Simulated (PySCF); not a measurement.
Spectra and structures to be paired. Computed with TDDFT wB97X-D/def2-SVPD, vertical, gas phase, core orbitals frozen in the response (PySCF 2.14.0, density-fitted response routines). Geometries: PBE0-D3(BJ)/def2-SVP; one conformer of each isolated species. Triplets are in the Tamm–Dancoff approximation.

A. `[SiH2]1[Si@H]([C@@H](CC1)F)C#N` (C4H8FNSi2)
B. `C#[C][Al]([Cl])[Cl]` (C2HAlCl2)
C. `N#C[C@@H]1C[SiH2][SiH2][C@H]1F` (C4H8FNSi2)
D. `BP` (BH4P)
E. `CCOB(Cl)Cl` (C2H5BCl2O)

Lowest singlet levels (six at most, fewer where fewer were computed) with oscillator strengths:

1. 6.49 eV (f 0.016); 6.82 eV (f 0.063); 7.48 eV (f 0.016); 7.60 eV (f 0.196); 7.65 eV (f 0.008); 7.77 eV (f 0.023)
2. 6.13 eV (f 0.010); 6.42 eV (f 0.088); 6.96 eV (f 0.135); 7.06 eV (f 0.028); 7.34 eV (f 0.009); 7.47 eV (f 0.138)
3. 5.00 eV (f 0.105); 6.20 eV (f 0.001); 6.52 eV (f 0.058); 6.93 eV (f 0.033); 6.94 eV (f 0.088); 7.94 eV (f 0.156); T1 3.66 eV
4. 7.18 eV (f 0.000); 7.93 eV (f 0.006); 8.02 eV (f 0.152); 8.14 eV (f 0.031); 8.21 eV (f 0.103); 8.43 eV (f 0.077); T1 6.98 eV
5. 5.34 eV (f 0.000); 5.86 eV (f 0.020); 6.28 eV (f 0.000); 6.81 eV (f 0.000); 7.11 eV (f 0.000); 7.24 eV (f 0.001); T1 4.68 eV

Question: Which spectrum belongs to which structure?

Answer: 1 = C, 2 = A, 3 = D, 4 = E, 5 = B.
- A: S1 at 6.13 eV, HOMO→LUMO (51%), HOMO→LUMO+1 (38%); Löwdin shares by element: HOMO silicon 46%, carbon 22% or more (atoms not listed hold the other 32%); LUMO silicon 36%, carbon 20% or more, nitrogen 19% (atoms not listed hold the other 25%); HOMO -9.85 and LUMO 0.85 eV.
- B: S1 at 5.34 eV, HOMO→LUMO (87%); Löwdin shares by element: HOMO carbon 80%, chlorine 14%; LUMO carbon 40%, aluminium 36%, chlorine 11% or more; HOMO -10.62 and LUMO -0.06 eV; point group C2v, 4 of its 6 listed states under f = 0.0005.
- C: S1 at 6.49 eV, HOMO→LUMO (86%), HOMO→LUMO+1 (8%); Löwdin shares by element: HOMO silicon 56%, carbon 22% or more (atoms not listed hold the other 22%); LUMO silicon 36%, nitrogen 12%, carbon 9% or more (atoms not listed hold the other 43%); HOMO -9.88 and LUMO 1.20 eV.
- D: S1 at 5.00 eV, HOMO→LUMO (90%); Löwdin shares by element: HOMO phosphorus 64%, boron 20%, hydrogen 13% or more; LUMO boron 52%, phosphorus 25%, hydrogen 17% or more; HOMO -9.32 and LUMO 0.09 eV; point group Cs.
- E: S1 at 7.18 eV, HOMO→LUMO (72%), HOMO→LUMO+1 (26%); Löwdin shares by element: HOMO chlorine 92%; LUMO boron 42%, chlorine 33%, oxygen 14%; HOMO -10.84 and LUMO 1.50 eV.

Time and hardware: 5 timed runs behind this (TDDFT wB97X-D/def2-SVPD; inputs of 6 to 16 atoms) took 4.4 to 88 s of wall time each (median 29 s), on one thread of Arm Neoverse V2 (where recorded). Some hosts were shared with other jobs.
